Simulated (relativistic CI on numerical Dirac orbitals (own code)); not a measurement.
Forbidden lines of Mt L

Calculated at this level of theory: Dirac-Coulomb-Breit CI, separate exchange-only KLI orbitals for each configuration, a model potential for QED, unscaled Slater integrals (own radial code, finite nucleus).

Configuration list (outside the closed core [Ar] 3d10 4s2): 4p6 4d10 4f14, 4p6 4d10 4f13 5s, 4p6 4d10 4f12 5s2, 4p6 4d10 4f13 5p, 4p6 4d10 4f12 5s 5p, 4p6 4d9 4f14 5s, 4p6 4d10 4f13 5d, 4p6 4d9 4f13 5s2, 4p6 4d10 4f12 5p2, 4p6 4d10 4f12 5s 5d, 4p6 4d10 4f13 5f, 4p6 4d9 4f13 5s 5p, 4p6 4d9 4f14 5p, 4p6 4d10 4f12 5p 5d, 4p6 4d10 4f13 6s, 4p6 4d10 4f13 5g, 4p6 4d8 4f14 5s2, 4p6 4d9 4f13 5p2, 4p6 4d9 4f13 5s 5d, 4p6 4d10 4f12 5d2, 4p6 4d10 4f13 6p, 4p5 4d10 4f13 5s2, 4p6 4d9 4f14 5d, 4p5 4d10 4f14 5s, 4p6 4d8 4f14 5s 5p, 4p6 4d9 4f13 5p 5d, 4p6 4d10 4f13 6d, 4p5 4d10 4f13 5s 5p, 4p6 4d9 4f14 5f, 4p6 4d10 4f13 6f, 4p6 4d8 4f14 5p2, 4p6 4d8 4f14 5s 5d, 4p6 4d10 4f13 7s, 4p6 4d9 4f13 5d2, 4p5 4d10 4f14 5p, 4p6 4d9 4f14 6s. Levels of other configurations are missing.

| λ vac (Å) | Lower | Upper | Type | A (s⁻¹) | log gf |
| --- | --- | --- | --- | --- | --- |
| 16.239 | 4p6 4d10 4f13 5s 3F°_2 [4] | 4p6 4d10 4f12 5s 5p 3P°_0 [226] | E2 | 3.46e+08 | -4.86 |
| 16.968 | 4p6 4d10 4f13 5s 3F°_4 [2] | 4p6 4d10 4f12 5s 5p 3P°_2 [131] | E2 | 5.24e+08 | -3.95 |
| 17.117 | 4p6 4d10 4f13 5s 3F°_4 [2] | 4p6 4d10 4f12 5s 5p 3H°_6 [128] | E2 | 7.09e+07 | -4.39 |
| 17.135 | 4p6 4d10 4f13 5s 1F°_3 [3] | 4p6 4d10 4f12 5s 5p 3F°_2 [129] | E2 | 4.20e+08 | -4.03 |
| 17.143 | 4p6 4d10 4f13 5s 3F°_4 [2] | 4p6 4d10 4f12 5s 5p 3F°_4 [124] | E2 | 3.66e+08 | -3.84 |
| 17.152 | 4p6 4d10 4f13 5s 3F°_3 [5] | 4p6 4d10 4f12 5s 5p 1F°_3 [165] | E2 | 4.46e+08 | -3.86 |
| 17.171 | 4p6 4d10 4f13 5s 3F°_4 [2] | 4p6 4d10 4f12 5s 5p 3G°_4 [123] | E2 | 1.65e+08 | -4.18 |
| 17.200 | 4p6 4d10 4f13 5s 1F°_3 [3] | 4p6 4d10 4f12 5s 5p 3G°_4 [123] | E2 | 8.27e+08 | -3.48 |
| 23.674 | 4p6 4d10 4f13 5s 3F°_4 [2] | 4p6 4d10 4f12 5s 5p 3K°_6 [63] | E2 | 4.71e+07 | -4.29 |
| 23.834 | 4p6 4d10 4f13 5s 3F°_2 [4] | 4p6 4d10 4f12 5s 5p 3F°_2 [86] | E2 | 7.92e+07 | -4.47 |
| 24.230 | 4p6 4d10 4f13 5s 3F°_4 [2] | 4p6 4d10 4f12 5s 5p 5I°_5 [51] | E2 | 2.46e+07 | -4.62 |
| 52.048 | 4p6 4d10 4f12 5s 5p 5G°_6 [31] | 4p6 4d10 4f12 5s 5p 5I°_8 [118] | E2 | 1.83e+07 | -3.90 |
| 52.111 | 4p6 4d10 4f12 5s 5p 3K°_6 [63] | 4p6 4d10 4f12 5s 5p 3K°_8 [176] | E2 | 1.14e+07 | -4.10 |
| 52.353 | 4p6 4d10 4f12 5s 5p 3D°_1 [40] | 4p6 4d10 4f12 5s 5p 3P°_0 [136] | M1 | 5.47e+07 | -4.65 |
| 53.697 | 4p6 4d10 4f12 5s 5p 3K°_7 [69] | 4p6 4d10 4f12 5s 5p 3K°_8 [176] | E2 | 7.30e+06 | -4.27 |
| 53.697 | 4p6 4d10 4f12 5s 5p 3K°_7 [69] | 4p6 4d10 4f12 5s 5p 3K°_8 [176] | M1 | 5.36e+07 | -3.40 |
| 53.736 | 4p6 4d10 4f12 5s 5p 3I°_7 [33] | 4p6 4d10 4f12 5s 5p 5I°_8 [118] | E2 | 7.48e+06 | -4.26 |
| 53.736 | 4p6 4d10 4f12 5s 5p 3I°_7 [33] | 4p6 4d10 4f12 5s 5p 5I°_8 [118] | M1 | 5.33e+07 | -3.41 |
| 53.750 | 4p6 4d10 4f12 5s 5p 3H°_6 [70] | 4p6 4d10 4f12 5s 5p 3K°_8 [176] | E2 | 1.16e+07 | -4.07 |
| 53.885 | 4p6 4d10 4f12 5s 5p 3H°_6 [34] | 4p6 4d10 4f12 5s 5p 5I°_8 [118] | E2 | 5.84e+06 | -4.36 |

Terms are leading LS components. Brackets give the number of a level in order of energy, since labels repeat. The list gives strong lines, with weight on those to low levels, among the lowest 400 of 4990 levels, so that lines to higher ones, which can be the strongest, are missing. Levels whose partners in the same complex of configurations lie outside the list can be far off, and so can their lines. Rates are taken at the computed energies, electric ones in the length gauge.

At this charge energies of transitions that change n are usually good to better than 1 %, and those within a shell (Δn = 0) to a few per cent.

Task: From the table, what is the radiative lifetime of 4p6 4d10 4f12 5s 5p 5I°_8?

Result: The listed rates from this level add up to about 8.49e+07 s⁻¹, 100 % of its decay; with all channels τ = 1.18e-08 s.

LS names give the leading component of a level, which can be under half, so a name can repeat, a term be missing and a line seem to break the LS rules.

The run behind this took 11 s of wall time on one thread (processor not recorded).
